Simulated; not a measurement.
Reaction (ligand exchange at a B–C bond): `BC(C)Br` + `O=C[SeH]` → `B[Se]C=O` + `CCBr`

Program: an electronic-structure code. Geometries: PBE0-D4/def2-TZVP. ΔE: electronic, gas phase. CCSD(T)/CBS adds triple-zeta CCSD(T) − MP2 to the extrapolated MP2 energy (def2 sets, frozen cores). DFT in def2-TZVPP. For Br, Se outer-core shells are correlated without core-valence functions, which leaves a few kJ/mol of doubt a bond. Scalar relativity is left out up to krypton. Each species was taken in one conformer, which may not be the lowest. Close contacts that the SMILES don't draw, and that count in the energies: Br···B 2.28 Å in `BC(C)Br`.

```tsv
level	ΔE (kcal/mol)
PBE-D4	-14.4
r2SCAN-D4	-15.1
PBE0-D4	-15.3
ωB97X-V	-16.6
PBE0	-15.7
SCS-MP2/def2-TZVPP	-17.2
HF/CBS(def2)	-19.8
MP2/CBS(def2)	-16.8
```

Task: What does CCSD(T)/CBS give? (Estimate.)

Result: Computed: -16.8 kcal/mol. The listed levels differ from it by 2.4, 1.7, 1.5, 0.2, 1.1, -0.4, -3.0, 0.0 kcal/mol.

Largest T1 diagnostic among the species: 0.016.

In def2-TZVPP, CCSD(T) changes the Hartree–Fock value by +3.2 kcal/mol (the triples alone add +0.5 kcal/mol) and MP2 changes it by +3.2 kcal/mol. From PBE to PBE0 (25 % exact exchange), in def2-TZVPP and without D4, ΔE moves by −0.9 kcal/mol.

CCSD(T)/CBS has its own doubt, a few kJ/mol and more with outer-core shells, so smaller differences from it don't rank the levels.

Wall-clock times of runs on species here (5 to 10 atoms): PBE-D4/def2-TZVPP single point (4 runs), 2.4 to 3.5 s each; CCSD(T)/def2-TZVPP single point (4 runs), 27 s to 2 min each. They ran on 2 to 4 threads of Arm Neoverse N1 or Arm Neoverse V1 (where recorded). Some hosts were shared, so the times are rough. The program was a development build.
